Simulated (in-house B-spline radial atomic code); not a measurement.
Ionisation energies along the 24-electron series, configuration 1s2 2s2 2p6 3s2 3p6 3d3/2(4) 3d5/2(2), as differences of self-consistent energies. Dirac energy differences include first-order Breit, QED and recoil terms. NIST's values go from ground level to ground level; the uncertainty of those that are theory runs from under 0.1 % in few-electron ions to several per cent in heavy many-electron ones. Computed with a radial B-spline atomic code at the basis-set limit: Dirac-Hartree-Fock, jj configuration that fills j = l - 1/2 first, finite nuclei.

A number in brackets counts the electrons of a j subshell.

```
  ion     configuration after  ionisation energy (eV)  IE/(q+1)² (eV)  -ε less Coulomb ΔSCF (eV)  Breit and QED recoil part (eV)  tabulated value (eV)    tabulated kind  computed minus tabulated (eV)
Pb58+  [Ar] 3d3/2(4) 3d5/2(1)                  6009.1          1.7262                     2.8333                         -3.4272                  6015  tabulated theory                             -6
Bi59+  [Ar] 3d3/2(4) 3d5/2(1)                  6202.5          1.7229                      2.832                         -3.6076                  6208  tabulated theory                             -5
Po60+  [Ar] 3d3/2(4) 3d5/2(1)                  6399.0          1.7197                     2.8306                          -3.794                  6405  tabulated theory                             -6
At61+  [Ar] 3d3/2(4) 3d5/2(1)                  6598.6          1.7166                     2.8292                         -3.9865                  6604  tabulated theory                             -5
Rn62+  [Ar] 3d3/2(4) 3d5/2(1)                  6801.3          1.7136                     2.8276                         -4.1852                  6807  tabulated theory                             -6
Fr63+  [Ar] 3d3/2(4) 3d5/2(1)                  7007.0          1.7107                     2.8259                         -4.3904                  7013  tabulated theory                             -6
Ra64+  [Ar] 3d3/2(4) 3d5/2(1)                  7215.7          1.7079                     2.8241                         -4.6019                  7222  tabulated theory                             -6
Ac65+  [Ar] 3d3/2(4) 3d5/2(1)                       ?               ?                          ?                               ?                     ?  tabulated theory                              ?
Th66+  [Ar] 3d3/2(4) 3d5/2(1)                  7642.4          1.7025                     2.8203                         -5.0449                  7650  tabulated theory                             -8
Pa67+  [Ar] 3d3/2(4) 3d5/2(1)                  7860.4          1.6999                     2.8181                         -5.2764                  7870  tabulated theory                            -10
 U68+  [Ar] 3d3/2(4) 3d5/2(1)                  8081.4          1.6974                     2.8159                         -5.5148                  8090  tabulated theory                             -9
Np69+  [Ar] 3d3/2(4) 3d5/2(1)                  8305.5           1.695                     2.8136                         -5.7601                  8310  tabulated theory                             -5
Pu70+  [Ar] 3d3/2(4) 3d5/2(1)                       ?               ?                          ?                               ?                     ?  tabulated theory                              ?
Am71+  [Ar] 3d3/2(4) 3d5/2(1)                       ?               ?                          ?                               ?                     ?  tabulated theory                              ?
Cm72+  [Ar] 3d3/2(4) 3d5/2(1)                  8996.2          1.6882                     2.8059                         -6.5387                  9000  tabulated theory                             -4
Bk73+  [Ar] 3d3/2(4) 3d5/2(1)                  9232.6           1.686                     2.8031                         -6.8129                  9240  tabulated theory                             -7
Cf74+  [Ar] 3d3/2(4) 3d5/2(1)                  9472.0          1.6839                     2.8002                         -7.0945                  9480  tabulated theory                             -8
Es75+  [Ar] 3d3/2(4) 3d5/2(1)                  9714.6          1.6819                     2.7972                         -7.3837                  9720  tabulated theory                             -5
Fm76+  [Ar] 3d3/2(4) 3d5/2(1)                  9960.2          1.6799                      2.794                         -7.6806                  9970  tabulated theory                            -10
Md77+  [Ar] 3d3/2(4) 3d5/2(1)                 10208.9           1.678                     2.7906                         -7.9853                 10220  tabulated theory                            -11
No78+  [Ar] 3d3/2(4) 3d5/2(1)                 10460.7          1.6761                     2.7872                         -8.2979                 10470  tabulated theory                             -9
Lr79+  [Ar] 3d3/2(4) 3d5/2(1)                 10715.6          1.6743                     2.7836                         -8.6184                 10720  tabulated theory                             -4
```

(1) Fill in the row of Ac65+.

(2) Fill in the row of Pu70+.

(3) Fill in the row of Am71+.

## Answers

(1) ionisation energy (eV): 7427.5; IE/(q+1)² (eV): 1.7051; -ε less Coulomb ΔSCF (eV): 2.8222; Breit and QED recoil part (eV): -4.8201; tabulated value (eV): 7430; computed minus tabulated (eV): -2.

(2) ionisation energy (eV): 8532.6; IE/(q+1)² (eV): 1.6926; -ε less Coulomb ΔSCF (eV): 2.8112; Breit and QED recoil part (eV): -6.0125; tabulated value (eV): 8540; computed minus tabulated (eV): -7.

(3) ionisation energy (eV): 8762.9; IE/(q+1)² (eV): 1.6904; -ε less Coulomb ΔSCF (eV): 2.8086; Breit and QED recoil part (eV): -6.2721; tabulated value (eV): 8770; computed minus tabulated (eV): -7.

Time and hardware: 44 timed runs behind this took 0.23 to 0.82 s of wall time each (median 0.36 s), on one thread (processor not recorded).
